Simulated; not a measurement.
Reactions of ClGaH$_{4}$O$_{2}$Si, SMILES `[OH][Ga]([Cl])[O][SiH3]`.

Computed with an electronic-structure code on PBE0-D4/def2-TZVP structures; ΔE is electronic, products minus reactants. CCSD(T)/CBS adds triple-zeta CCSD(T) − MP2 to the extrapolated MP2 energy (def2 sets, frozen cores). This one scheme is used for every species. Functionals use def2-TZVPP. B3LYP here is the variant with VWN-RPA as its local correlation; programs differ in this. def2 core potentials past Kr. For Ga, Sn outer-core shells are correlated without core-valence functions, which leaves a few kJ/mol of doubt a bond. Scalar relativity is left out up to krypton. One conformer a species, not always the lowest.

```tsv
reaction	PBE0-D4 (kJ/mol)	B3LYP-D4 (kJ/mol)	ωB97M-V (kJ/mol)	CCSD/CBS(def2) (kJ/mol)	CCSD(T)/CBS(def2) (kJ/mol)
`[OH][Ga]([Cl])[O][SiH3]` + H₂ → `[OH][GaH][O][SiH3]` + HCl	84	85	83	83	86
`[OH][Ga]([Cl])[O][SiH3]` + `C[O][Zn][NH2]` → `C[O][Ga]([OH])[Cl]` + `[NH2][Zn][O][SiH3]`	-15	-15	-17	-18	-18
`[OH][Ga]([Cl])[O][SiH3]` + `[F][Al]([F])[SH]` → `[F][Ga]([Cl])[O][SiH3]` + `[OH][Al]([F])[SH]`	25	25	24	29	30
`[OH][Ga]([Cl])[O][SiH3]` + `CN(C)B(O)F` → `C[N](C)[Ga]([OH])[Cl]` + `OB(F)O[SiH3]`	-3	-4	-3	-6	-6
`[OH][Ga]([Cl])[O][SiH3]` + `C=C=C(O)Cl` → `C=C=C(Cl)O[SiH3]` + `[OH][Ga]([OH])[Cl]`	14	13	14	15	14
`[OH][Ga]([Cl])[O][SiH3]` + `BN=C` → `C=[N][Ga]([OH])[Cl]` + `BO[SiH3]`	46	44	37	34	35
`[OH][Ga]([Cl])[O][SiH3]` + `C[CH2][Sn][Cl]` → `[SiH3][O][Ga]([Cl])[Cl]` + `C[CH2][Sn][OH]`	18	18	16	20	18
```

Largest T1 diagnostic: 0.016, for `BN=C`.

Wall times of runs on species here (2 to 13 atoms): PBE0-D4/def2-TZVPP single point (22 runs), 0.05 to 15 s each on 2 to 4 threads, plus one NVIDIA H100 GPU for 2 of the runs; PBE0-D4/def2-TZVP vibrational analysis (19 runs), 0.15 s to 4.2 min each on 2 to 4 threads, plus one NVIDIA H100 GPU for 2 of the runs. They ran on various AMD EPYC, Arm Neoverse and Intel Xeon processors (where recorded). Some hosts and some GPUs were shared with other jobs. The program was a development build.
